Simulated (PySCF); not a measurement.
Precursor series W OH-NH2. Gas-phase values, no solvent. One relaxed isomer and conformer stands for each species; it need not be the lowest. In [W(OH)2(NH2)4] the two OH groups are trans. In the def2 sets, heavy atoms carry core potentials. Quantity: redistribution energy (mixed species minus the weighted end members). Level 1: PBE-D3(BJ)/def2-TZVP // PBE-D3(BJ)/def2-SVP (PySCF). Level 2: TPSSh-D3(BJ)/def2-TZVP // PBE-D3(BJ)/def2-SVP (PySCF).

```csv
case,level 1 (kcal/mol),level 2 (kcal/mol)
1 of 6 OH replaced by NH2: [W(OH)5(NH2)],-0.4,-0.4
2 of 6 OH replaced by NH2: [W(OH)4(NH2)2],1.1,1.1
3 of 6 OH replaced by NH2: [W(OH)3(NH2)3],2.7,2.9
5 of 6 OH replaced by NH2: [W(OH)(NH2)5],2.8,3.0
4 of 6 OH replaced by NH2: [W(OH)2(NH2)4],6.8,withheld
```

Task: Fit level 2 = a + b·x to the 4 complete rows by least squares, with x = level 1 in kcal/mol. Give a, b and the rms residual, and predict the withheld value.

Result: Means of the 4 rows: x̄ = 1.55, ȳ = 1.65 kcal/mol. Σ(x − x̄)² = 6.89 and Σ(x − x̄)(y − ȳ) = 7.37, so b = 1.070 and a = ȳ − b·x̄ = -0.01 kcal/mol. The rms residual is 0.04 kcal/mol. At x = 6.8 the line gives 7.3 kcal/mol, outside the range of the fitted rows. The run for 4 of 6 OH replaced by NH2: [W(OH)2(NH2)4] gave 7.2 kcal/mol, so the line is off by 0.1 kcal/mol.

Codes: PySCF.
